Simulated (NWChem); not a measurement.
```
             SMILES  formula       geometry optimised at
-  ----------------  -------  --------------------------
A       [CH3][SnH3]    CH6Sn               PBE0/def2-SVP
B           [AsH2]B    BAsH4               PBE0/def2-SVP
C        [Cl][GaH2]   GaH2Cl  B3LYP/6-31G* (spherical d)
D  [Be]([SiH3])[OH]  BeSiH4O               PBE0/def2-SVP
```

Task: Rank by dipole moment, lowest first, as NWChem gives it at PW91/def2-TZVP; def2 core potentials past Kr. Flexible species stand in one conformer each, which need not be the lowest.

Result: B (0.50 D), A (0.80 D), C (1.95 D), D (2.35 D)
